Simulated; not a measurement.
Compare A (`C[N](C)[Hf]([OH])([Cl])[N](C)C`) with its isomer B (`C[NH][Hf]([Cl])([O]C)[N](C)C`).

Gas-phase electronic energies from the program, PBE0-D4/def2-TZVP geometries. CBS: MP2 limit from def2 TZ/QZ plus the TZ coupled-cluster correction, frozen cores. DFT in def2-TZVPP. B3LYP here is the variant with VWN-RPA as its local correlation; programs differ in this. Elements past krypton have def2 core potentials. For Hf outer-core shells are correlated without core-valence functions, which leaves a few kJ/mol of doubt a bond. Each species was taken in one conformer, which may not be the lowest.

A:

```xyz
22

C    -2.038   -1.747    1.130
N    -1.321   -0.670    0.486
C    -2.197    0.339   -0.047
Hf    0.696   -0.846    0.490
O     1.268   -2.417   -0.479
Cl    1.403   -0.872    2.780
N     1.403    0.784   -0.465
C     2.157    0.913   -1.685
C     1.170    2.048    0.196
H    -1.347   -2.497    1.537
H    -2.710   -2.268    0.433
H    -2.642   -1.387    1.975
H    -2.816    0.795    0.740
H    -2.883   -0.077   -0.800
H    -1.621    1.133   -0.527
H     1.083   -3.271   -0.860
H     1.632    1.543   -2.417
H     2.320   -0.067   -2.140
H     3.140    1.370   -1.505
H     0.586    2.735   -0.433
H     2.111    2.550    0.459
H     0.610    1.909    1.130
```

B:

```xyz
22

C    -1.2229   -1.9057    2.2044
N    -0.5614   -1.5870    0.9555
Hf    0.4130    0.1530    0.5702
Cl    2.2468    0.3430    2.1028
O    -0.7691    1.6541    0.7031
C    -1.8015    2.5295    1.0149
N     1.0569    0.0047   -1.3365
C     2.0366   -1.0324   -1.5704
C     0.7615    0.7803   -2.5122
H    -2.3025   -2.0590    2.0843
H    -0.8049   -2.8000    2.6822
H    -1.0967   -1.0859    2.9203
H    -0.6651   -2.3318    0.2804
H    -2.0157    3.1829    0.1625
H    -1.5272    3.1596    1.8675
H    -2.7176    1.9841    1.2675
H     2.2506   -1.5888   -0.6481
H     2.9923   -0.6204   -1.9230
H     1.6875   -1.7619   -2.3152
H     0.0256    1.5547   -2.2854
H     1.6607    1.2743   -2.9076
H     0.3532    0.1526   -3.3173
```

Task: Which isomer does CCSD(T)/CBS put lower? Give the gap. (Estimate.)

Result: The calculation gave: A, by 6.4 kcal/mol.

Task: Give E(B) − E(A) in kcal/mol with LDA (SPW92), MP2/def2-TZVPP, CCSD(T)/def2-TZVPP, B3LYP-D4, HF/def2-TZVPP, B2PLYP, ωB97M-V. (Estimate.)

Result: The calculation gave: LDA (SPW92) 7.6, MP2/def2-TZVPP 7.5, CCSD(T)/def2-TZVPP 6.1, B3LYP-D4 4.9, HF/def2-TZVPP 1.6, B2PLYP 4.7, ωB97M-V 5.9. None reverses the order clearly.

Largest T1 diagnostic: 0.014.

Leaving LDA and LC-ωPBE aside and taking each functional with its dispersion term where it has one, the values, not all of them listed here, spread over 1.7 kcal/mol, from BHLYP-D4 to revPBE-D4. LDA lies +2.8 kcal/mol from PBE without D4. The D4 term adds +1.7 kcal/mol with B3LYP and +0.9 kcal/mol with PBE0; it sums over pairs of atoms, weighted by their polarisabilities, and B3LYP, whose exchange is more repulsive, gets the larger term.

Wall times of runs on species here (22 atoms): PBE0-D4/def2-TZVPP single point (2 runs), 2.7 to 18 s each; BHLYP-D4/def2-TZVPP single point (2 runs), 2.8 to 20 s each; B97M-V/def2-TZVPP single point (2 runs), 4.2 to 21 s each; PBE-D4/def2-TZVPP single point (2 runs), 3 to 23 s each; wB97M-V/def2-TZVPP single point (2 runs), 6 to 51 s each; PBE0-D4/def2-TZVP relaxation (2 runs), 81 s to 2.3 min each. They ran on one NVIDIA H100 GPU, with 4 threads of AMD EPYC 7R13 (where recorded). Some hosts and some GPUs were shared, so the times are rough. The program was a development build.
